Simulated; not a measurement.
`OBN[SiH2]O` + `CN[SiH3]` → `CN([SiH3])[SiH2]O` + `NBO`  (ligand exchange at the Si–N bond)

Gas-phase electronic energies from the program, PBE0-D4/def2-TZVP geometries. CBS: MP2 limit from def2 TZ/QZ plus the TZ coupled-cluster correction, frozen cores. This one scheme is used for every species. Functionals use def2-TZVPP. Each species was taken in one conformer, which may not be the lowest.

```json
{"species": "`OBN[SiH2]O`", "ωB97X-V energy (Eh)": "-523.30980"}
{"species": "`CN[SiH3]`", "ωB97X-V energy (Eh)": "-386.54071"}
{"species": "`CN([SiH3])[SiH2]O`", "ωB97X-V energy (Eh)": "-752.51393"}
{"species": "`NBO`", "ωB97X-V energy (Eh)": "-157.34372"}
```

Problem. Work out ΔE.

Solution. ΔE = (-752.51393) + (-157.34372) − (-523.30980) − (-386.54071) = -0.00714 Eh = -4.5 kcal/mol. CCSD(T)/CBS gives -4.6 kcal/mol.

Largest T1 diagnostic among the species: 0.012.

The D4 term adds −1.3 kcal/mol with B3LYP and −0.8 kcal/mol with PBE0; it sums over pairs of atoms, weighted by their polarisabilities, and B3LYP, whose exchange is more repulsive, gets the larger term. In def2-TZVPP, CCSD(T) changes the Hartree–Fock value by −2.4 kcal/mol (the triples alone add −0.4 kcal/mol) and MP2 changes it by −2.9 kcal/mol.

B3LYP here is the variant with VWN-RPA as its local correlation; programs differ in this.

Wall times of runs on species here (7 to 14 atoms): PBE0-D4/def2-TZVPP single point (4 runs), 1.8 to 10 s each on 2 to 4 threads, plus one NVIDIA H100 GPU for one of the runs; PBE0-D4/def2-TZVP vibrational analysis (3 runs), 62 s to 2.8 min each on 2 to 4 threads. They ran on AMD EPYC 7R13 or virtual AMD Turin (where recorded). Some hosts and some GPUs were shared, and the program was a development build.
